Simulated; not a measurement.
Molecule: C2N, net charge 0, doublet state. SMILES: [C][C][N]
Geometry: optimised at B3LYP-D3(BJ)/def2-TZVP.

Property: vertical electron affinity (to the triplet state of charge -1; a negative value means that the extra electron is unbound and the number depends on the basis; each state is the SCF solution reached for its spin; the UHF <S^2> is 2.21 for the triplet (pure: 2.00) and 1.32 for the doublet (pure: 0.75); for the doublet T1 is 0.079), in eV. Open shells are spin-unrestricted. Spin-orbit coupling is left out. Non-relativistic. Anions need diffuse functions: def2-D sets add few. 

| level | program | vertical electron affinity (eV) |
|---|---|---|
| PBE/def2-TZVPD | unnamed code | 2.81 |
| r2SCAN/def2-TZVPD | unnamed code | 2.96 |
| BHLYP/def2-TZVPD | unnamed code | … |
| CAM-B3LYP/def2-TZVPD | unnamed code | … |
| wB97X-V/def2-TZVPD | unnamed code | 2.81 |
| wB97X/def2-TZVPD | unnamed code | 2.92 |

Q: What belongs in the gaps?

A: 
- BHLYP/def2-TZVPD, vertical electron affinity (eV): 2.80
- CAM-B3LYP/def2-TZVPD, vertical electron affinity (eV): 2.93
